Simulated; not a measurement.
## Molecular dynamics of ClH5OSi2

Input file:

```yaml
crystal:
  periodic: [false, false, false]
  atoms:
    - { symbol: Si, position_ang: [-0.133941, 0.122242, -0.182977] }
    - { symbol: O, position_ang: [-0.993393, 0.348065, 1.219588] }
    - { symbol: Si, position_ang: [-1.314597, -0.418925, 2.684886] }
    - { symbol: H, position_ang: [-1.839893, -1.809187, 2.443441] }
    - { symbol: H, position_ang: [-0.0661, -0.492632, 3.518025] }
    - { symbol: H, position_ang: [-2.354746, 0.400291, 3.390477] }
    - { symbol: Cl, position_ang: [1.653464, -0.862099, 0.236672] }
    - { symbol: H, position_ang: [0.186951, 1.464486, -0.758338] }
    - { symbol: H, position_ang: [-0.907543, -0.73294, -1.140474] }
basis:
  gaussian: { orbitals: def2-SVP }
hamiltonian:
  xc: pbe
  dispersion: d4
md:
  timestep: 0.5
  n_steps: 150
  ensemble: nvt_langevin
  temperature: 700.0
  initial_velocities: maxwell_boltzmann
  seed: 465894
  friction: 0.02
```

Launched with:

```bash
$ dft run input.yaml --threads 1 --pin off --max-ram 2048MiB --backend cpu --events-out ev --progress --plain --runs-dir out
```

It starts from a relaxed structure.

Output, in part (step lines, the closing report, with atoms numbered from 0):

```
md step     0: t =     0.00 fs  T =   622.2 K  F+E_penalty+E_count = -30383.35789107 eV  E_kin = 0.723856 eV  (25 SCF iters)
[... lines left out ...]
Total energy: -30382.81121674 eV, -1116.5477180060 hartree
Atom 0 at    -0.152927    -0.136011    -0.162702 Å, force    -0.305982     1.642019     1.605891 eV/Å
Atom 1 at    -0.938663     0.450726     1.240550 Å, force     0.787398    -1.033101     0.591672 eV/Å
Atom 2 at    -1.357586    -0.306826     2.764933 Å, force    -2.819642     1.945739    -2.517351 eV/Å
Atom 3 at    -2.675678    -1.094684     2.317023 Å, force     0.828036     0.685818     0.730606 eV/Å
Atom 4 at    -0.549388    -1.287439     3.333167 Å, force     1.818248    -1.510527     0.738866 eV/Å
Atom 5 at    -1.562368     0.831974     3.774501 Å, force    -0.025949    -0.470361    -0.424905 eV/Å
Atom 6 at     1.765578    -0.719445     0.295648 Å, force     0.296569    -0.484949     0.129820 eV/Å
Atom 7 at     0.074811     1.009949    -1.060401 Å, force    -0.169633     0.309663    -0.311225 eV/Å
Atom 8 at    -1.014551    -1.138742    -0.727654 Å, force    -0.409046    -1.084301    -0.543374 eV/Å
Dipole moment:    -0.099532    -0.121575     0.047430 e Å
```

The steps, from the saved trajectory:

```json
{"time (fs)": "0", "T (K)": "622", "potential energy less start (eV)": "0.000"}
{"time (fs)": "2.5", "T (K)": "399", "potential energy less start (eV)": "0.134"}
{"time (fs)": "5", "T (K)": "264", "potential energy less start (eV)": "0.199"}
{"time (fs)": "7.5", "T (K)": "328", "potential energy less start (eV)": "0.151"}
{"time (fs)": "10", "T (K)": "337", "potential energy less start (eV)": "0.234"}
{"time (fs)": "12.5", "T (K)": "478", "potential energy less start (eV)": "0.261"}
{"time (fs)": "15", "T (K)": "559", "potential energy less start (eV)": "0.194"}
{"time (fs)": "17.5", "T (K)": "405", "potential energy less start (eV)": "0.317"}
{"time (fs)": "20", "T (K)": "509", "potential energy less start (eV)": "0.303"}
{"time (fs)": "22.5", "T (K)": "727", "potential energy less start (eV)": "0.177"}
{"time (fs)": "25", "T (K)": "629", "potential energy less start (eV)": "0.320"}
{"time (fs)": "27.5", "T (K)": "536", "potential energy less start (eV)": "0.372"}
{"time (fs)": "30", "T (K)": "665", "potential energy less start (eV)": "0.370"}
{"time (fs)": "32.5", "T (K)": "398", "potential energy less start (eV)": "0.709"}
{"time (fs)": "35", "T (K)": "352", "potential energy less start (eV)": "0.773"}
{"time (fs)": "37.5", "T (K)": "550", "potential energy less start (eV)": "0.519"}
{"time (fs)": "40", "T (K)": "435", "potential energy less start (eV)": "0.547"}
{"time (fs)": "42.5", "T (K)": "486", "potential energy less start (eV)": "0.495"}
{"time (fs)": "45", "T (K)": "695", "potential energy less start (eV)": "0.278"}
{"time (fs)": "47.5", "T (K)": "469", "potential energy less start (eV)": "0.506"}
{"time (fs)": "50", "T (K)": "426", "potential energy less start (eV)": "0.618"}
{"time (fs)": "52.5", "T (K)": "765", "potential energy less start (eV)": "0.374"}
{"time (fs)": "55", "T (K)": "678", "potential energy less start (eV)": "0.498"}
{"time (fs)": "57.5", "T (K)": "577", "potential energy less start (eV)": "0.579"}
{"time (fs)": "60", "T (K)": "704", "potential energy less start (eV)": "0.482"}
{"time (fs)": "62.5", "T (K)": "623", "potential energy less start (eV)": "0.658"}
{"time (fs)": "65", "T (K)": "415", "potential energy less start (eV)": "0.905"}
{"time (fs)": "67.5", "T (K)": "577", "potential energy less start (eV)": "0.712"}
{"time (fs)": "70", "T (K)": "686", "potential energy less start (eV)": "0.414"}
{"time (fs)": "72.5", "T (K)": "391", "potential energy less start (eV)": "0.726"}
{"time (fs)": "75", "T (K)": "579", "potential energy less start (eV)": "0.547"}
```

The run went to its last step. The mean temperature of the second half is 19 % below the set value. A run of 0.075 ps of so small a system gives no equilibrium averages.

The same pairs are bonded in the first frame and the last. Pairs count as bonded within 1.25 times the sum of covalent radii (0.12 Å more for H–H).

Last frame:

```xyz
9
Properties=species:S:1:pos:R:3
Si -0.153 -0.136 -0.163
O -0.939 0.451 1.241
Si -1.358 -0.307 2.765
H -2.676 -1.095 2.317
H -0.549 -1.287 3.333
H -1.562 0.832 3.775
Cl 1.766 -0.719 0.296
H 0.075 1.010 -1.060
H -1.015 -1.139 -0.728
```

The run took 2.9 min on 1 thread of AMD EPYC 9R45 96-Core Processor (Zen 5) (shared host), peak memory 0.14 GiB.
